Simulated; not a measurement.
Cl2F4Ga2, singlet, at a GFN2-xTB geometry (such geometries of metal compounds can be far from the true shape); PBE/6-31G run with an electronic-structure code.

The program was given this input:
Input:
```yaml
crystal:
  periodic: [false, false, false]
  atoms:
    - {symbol: Ga, position_ang: [1.48853593, -0.00140692, -0.00941002]}
    - {symbol: Ga, position_ang: [-1.48853593, 0.00140692, 0.00941002]}
    - {symbol: Cl, position_ang: [0.00163966, 1.67292292, 0.00924832]}
    - {symbol: F, position_ang: [2.46114585, -0.02111287, 1.43230365]}
    - {symbol: F, position_ang: [2.44287632, 0.01647775, -1.46330522]}
    - {symbol: Cl, position_ang: [-0.00163966, -1.67292292, -0.00924832]}
    - {symbol: F, position_ang: [-2.44285519, 0.00508666, 1.46342443]}
    - {symbol: F, position_ang: [-2.46116699, -0.00045154, -1.43242286]}
basis:
  gaussian:
    orbitals: 6-31G
    symmetry_tolerance_ang: 0.01
hamiltonian:
  xc: pbe
```

Q: Predict the main parts of the log of this run.

A: 
```
Functional definition: PBE
1530 factors; their error is unknown
mean field evaluation 1: about -140607.4766 eV, gradient 8.0e1 eV
mean field evaluation 2: about -140510.8169 eV, gradient 2.5e2 eV
mean field evaluation 4: about -140617.4430 eV, gradient 1.3e1 eV
mean field evaluation 8: about -140617.7797 eV, gradient 1.3e-1 eV
mean field evaluation 16: about -140617.7186 eV, gradient 4.3e-5 eV
mean field -140617.71859063 eV, -5167.6058440927 hartree, gradient 1.5e-5 eV, S^2 0.000000; 0 other end points of the search recorded, 0 dependent functions left out
reference -140617.71865754 eV, -5167.6058465516 hartree; 66, 66 occupied and 54, 54 virtual orbitals, 1530 factors
Total energy: -140617.71865754 eV, -5167.6058465516 hartree
```
